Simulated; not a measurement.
All-electron atom: Cn in [Rn] 5f14 6d10 7s2 (a chosen configuration; the ground configuration is not known). Method: scalar-relativistic Kohn-Sham, LDA (Slater exchange, Perdew-Wang correlation), spin-polarised, spherical densities, finite nucleus; Fermi nuclear charge, rms radius 6.07 fm (estimated from 0.836 A^(1/3) + 0.57 fm); hard spherical wall at 20 bohr; computed with a radial shooting solver on a logarithmic mesh with Libxc functionals.

Local quantities along the radius. ELF = 1/(1 + alpha^2) is the electron localisation function; alpha = (tau - tau_W)/tau_unif compares the Pauli kinetic energy density with that of the uniform gas (summed over spins); s = |grad rho|/(2 (3 pi^2)^(1/3) rho^(4/3)) is the reduced gradient; 4 pi r^2 rho is in e/bohr. tau is taken from the large components.

r (bohr)    ELF    alpha       s  4 pi r^2 rho
0.001433  0.999  0.02530  0.8495         94.00
0.002005  0.999  0.03748  0.7812         121.9
0.002805  0.996  0.06074  0.7476         149.6
0.003894  0.988   0.1087  0.7470         170.3
0.005449  0.951   0.2259  0.7743         177.1
0.007565  0.790   0.5149  0.7995         167.0
0.01059   0.447    1.112  0.7183         150.3
0.01469   0.342    1.386  0.4533         153.4
0.02056   0.574   0.8607  0.2870         192.9
0.02855   0.753   0.5723  0.3539         232.7
0.03994   0.612   0.7964  0.4755         216.2
0.0559    0.348    1.370  0.3354         185.6
0.07759   0.597   0.8213  0.2015         222.1
0.1086    0.638   0.7533  0.3811         215.2
0.1507    0.338    1.398  0.2846         159.4
0.2109    0.664   0.7111  0.2162         182.3
0.2928    0.537   0.9292  0.4959         121.7
0.4097    0.375    1.291  0.2334         73.49
0.5688    0.645   0.7423  0.3282         70.93
0.7959    0.452    1.102  0.4788         39.44
1.114     0.516   0.9692  0.4753         21.75
1.546     0.539   0.9249  0.5982         11.68
2.164     0.481    1.038  0.8316         5.033
3.003     0.358    1.339   1.402         1.584
4.203     0.114    2.781   3.065        0.2664
5.834     0.008    10.99   8.772       0.02011
8.164     0.000    107.9   37.75     0.0004449

On this mesh the ELF has minima near r = 0.015, 0.056, 0.15, 0.35, 0.94 bohr, which separate the shells, and maxima near 0.029 (0.75), 0.092 (0.69), 0.25 (0.69), 0.57 (0.64), 1.3 (0.55).

Self-consistent cycle (total energy in hartree, residual of the potential): 1: -46887.56047, 2e+01; 2: -46891.64825, 1e+01; 3: -46888.21408, 2e+00; 4: -46886.95149, 2e-01; 5: -46886.92031, 2e-02; 6: -46886.92358, 1e-02; 7: -46886.92347, 7e-03; 8: -46886.92343, 5e-04; 9: -46886.92346, 2e-04; 10: -46886.92346, 1e-05; 11: -46886.92346, 7e-06; 12: -46886.92346, 1e-07; 13: -46886.92346, 2e-08; 14: -46886.92346, 5e-10.

Time and hardware: the run behind this needed 0.54 s of wall time on one thread (processor not recorded).
